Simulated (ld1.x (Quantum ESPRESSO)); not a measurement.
**Before and after: RRKJ potential for francium (Fr)**

Fr, norm-conserving RRKJ (Kleinman–Bylander form), made with ld1.x (Quantum ESPRESSO) 7.5 (LDA (PZ), scalar-relativistic). Core [Xe] 4f14 5d10, reference 6s2 6p6 6d0 7s0 7p0 (charge +1). Waves: 6s (bound): rc 2.80 bohr; 6p (bound): rc 3.25 bohr; 6d (bound, empty): rc 3.60 bohr. Local part: the d channel. Core correction: none. rho0 = 0.001.

Change: all radii scaled by about 0.88 (s 2.46, p 2.86, d 3.18 bohr).

Cutoffs: the cutoffs (Ry, on a coarse ladder) from which the occupation-weighted sum of valence levels, in a spherical-Bessel basis at the reference potential, stays within 10 and 1 mRy of its value at 400 Ry; they do not see the model core or the augmentation charge, which bear on the density cutoff. Errors are all-electron minus pseudo energies relative to the spin-unpolarised reference configuration.

Problem. How do hardness, ghosts and transferability respond?

Solution. The potential gets neither clearly harder nor softer (18 Ry and 21 Ry → 18 Ry and 21 Ry); the s channel sets the loose cutoff, while the largest relative change is in p, which becomes harder; of the 9 tests that both files solve, the error grows in 0 and shrinks in 8 by more than 15 % and 0.3 meV (median size 108.8 → 73.6 meV); neither file shows a bound ghost. Less of the atom is replaced, so other configurations are described better.

| quantity | base | changed |
| --- | --- | --- |
| cutoff, loose | 18 Ry | 18 Ry |
| cutoff, tight | 21 Ry | 21 Ry |
| loose cutoff by channel (10 mRy a level) | s 15 Ry, p 6 Ry | s 15 Ry, p 10 Ry |
| bound ghosts | none | none |
| error for 6s2 6p6 6d0 7s1 7p0, meV [ΔE -4.19 eV] | +161 | +109 |
| error for 6s2 6p6 6d0 7s0.5 7p0, meV [ΔE -2.57 eV] | +109 | +74 |
| error for 6s2 6p6 6d0 7s0 7p1, meV [ΔE -2.46 eV] | +12 | +5.2 |
| error for 6s2 6p5 6d0 7s1 7p0, meV [ΔE 12.25 eV] | +445 | +310 |
| error for 6s2 6p6 6d0.5 7s0.5 7p0, meV [ΔE -3.19 eV] | +85 | +57 |
| error for 6s1 6p6 6d0 7s1 7p0, meV [ΔE 29.39 eV] | +596 | +400 |
| error for 6s2 6p6 6d1 7s0 7p0, meV [ΔE -2.20 eV] | +0.2 | +0.3 |
| error for 6s2 6p6 6d0 7s1 7p0 (spin-polarised), meV [ΔE -4.30 eV] | +161 | +109 |
| error for 6s2 6p6 6d0 7s0.5 7p0 (spin-polarised), meV [ΔE -2.60 eV] | +108 | +73 |

Timing: of two timed runs behind this, the shorter needed 3.1 s of wall time and the longer 3.3 s, on one thread (processor not recorded).
